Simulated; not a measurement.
Reaction (ligand exchange at the In–N bond): `O=C=[N][InH2]` + `B[SiH](F)S` → `B[SiH](F)[S][InH2]` + `N=C=O`

Calculated with an electronic-structure code (gas phase, PBE0-D4/def2-TZVP geometries, no zero-point term in ΔE). CCSD(T)/CBS adds triple-zeta CCSD(T) − MP2 to the extrapolated MP2 energy (def2 sets, frozen cores). This one scheme is used for every species. DFT in def2-TZVPP. B3LYP here is the variant with VWN-RPA as its local correlation; programs differ in this. def2 core potentials past Kr. For In outer-core shells are correlated without core-valence functions, which leaves a few kJ/mol of doubt a bond. One conformer a species, not always the lowest. Close contacts that the SMILES don't draw, and that count in the energies: S···B 2.08 Å in `B[SiH](F)S`; S···B 2.09 Å in `B[SiH](F)[S][InH2]`.

CCSD(T)/CBS gives -15.0 kcal/mol.

Another level gave -14.2 kcal/mol. Which?
A. B3LYP/def2-TZVPP
B. B2PLYP/def2-TZVPP
C. r2SCAN-D4/def2-TZVPP
D. PBE0/def2-TZVPP

C. r2SCAN-D4 -14.2, B2PLYP -10.7, B3LYP -8.7, PBE0 -13.2 kcal/mol.

Largest T1 diagnostic among the species: 0.018.

At CCSD(T), def2-SVP lies +3.7 kcal/mol from the extrapolated value and def2-TZVPP +1.9 kcal/mol. Leaving LDA and LC-ωPBE aside and taking each functional with its dispersion term where it has one, the values, not all of them listed here, spread over 4.2 kcal/mol, from PBE0-D4 to CAM-B3LYP-D4. LDA lies −4.5 kcal/mol from PBE without D4.

CCSD(T)/CBS has its own doubt, a few kJ/mol and more with outer-core shells, so smaller differences from it don't rank the levels.

Wall-clock times of runs on species here (4 to 10 atoms): CCSD(T)/def2-SVP single point (4 runs), 0.55 to 7.5 s each; LC-wPBE/def2-TZVPP single point (3 runs), 0.85 to 3.9 s each; r2SCAN-D4/def2-TZVPP single point (4 runs), 1.2 to 6 s each; PBE0-D4/def2-TZVP vibrational analysis (4 runs), 16 s to 3.6 min each. They ran on 2 to 4 threads of various AMD EPYC and Intel Xeon processors (where recorded). Some hosts were shared with other jobs. The program was a development build.
